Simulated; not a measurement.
Reaction (ligand exchange at the Si–O bond): `CCO[Si](C)(F)Cl` + H₂S → `C[Si](F)(S)Cl` + ethanol

Program: an electronic-structure code. Geometries: PBE0-D4/def2-TZVP. ΔE: electronic, gas phase. CBS: MP2 limit from def2 TZ/QZ plus the TZ coupled-cluster correction, frozen cores. This one scheme is used for every species. One conformer a species, not always the lowest.

| species | CCSD(T)/CBS(def2) energy (Eh) |
| --- | --- |
| `CCO[Si](C)(F)Cl` | -1042.99197 |
| H₂S | -398.97279 |
| `C[Si](F)(S)Cl` | -1287.05862 |
| `CCO` | -154.88256 |

Question: Work out ΔE.

Answer: ΔE = (-1287.05862) + (-154.88256) − (-1042.99197) − (-398.97279) = 0.02358 Eh = +0.64 eV.

Largest T1 diagnostic among the species: 0.011.

The D4 term adds +0.04 eV with B3LYP and +0.03 eV with PBE0; it sums over pairs of atoms, weighted by their polarisabilities, and B3LYP, whose exchange is more repulsive, gets the larger term. In def2-TZVPP, CCSD(T) changes the Hartree–Fock value by −0.11 eV (the triples alone add −0.02 eV) and MP2 changes it by −0.14 eV. From PBE to PBE0 (25 % exact exchange), in def2-TZVPP and without D4, ΔE moves by +0.05 eV.

B3LYP here is the variant with VWN-RPA as its local correlation; programs differ in this.

Wall times of runs on species here (3 to 15 atoms): PBE0-D4/def2-TZVPP single point (4 runs), 0.25 to 7 s each on 2 to 4 threads, plus one NVIDIA H100 GPU for one of the runs; PBE0-D4/def2-TZVP vibrational analysis (3 runs), 2.9 s to 3.5 min each on 2 to 4 threads. The processor was AMD EPYC 7R13 (where recorded). Some hosts and some GPUs were shared, and the program was a development build.
